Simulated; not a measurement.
Species: CH₃Cd (charge +1, singlet). SMILES: [CH3][Cd+]
Geometry: optimised at B3LYP-D3(BJ)/def2-TZVP.

Wanted: vertical triplet-singlet gap, E(triplet) - E(singlet), in eV. Conventions: UHF or UKS for open shells; def2 sets with scalar-relativistic core potentials past Kr; no dispersion term unless named; spin-orbit terms left out; STO-3G and 3-21G all-electron and non-relativistic; each state is the SCF solution reached for its charge and spin. Ab initio and DFT rows: single points at B3LYP-D3(BJ) geometries. The spin state of an ion or metal species was assumed, not searched. Levels can end on unlike triplets.

```tsv
species	coefficient	E at B3LYP/STO-3G, Eh	E at PBE0/def2-TZVPD, Eh
charge 1, triplet	+1	-5452.66057	-207.24164
charge 1, singlet	-1	-5452.74452	-207.33332
```

 1 Eh = 27.2114 eV.

Task: Compute it at each level from the table.

Result: 
- B3LYP/STO-3G: the sum of coefficient times E is 0.08395 Eh, or 2.284 eV. Result: 2.28 eV.
- PBE0/def2-TZVPD: the sum of coefficient times E is 0.09168 Eh, or 2.495 eV. Result: 2.49 eV.
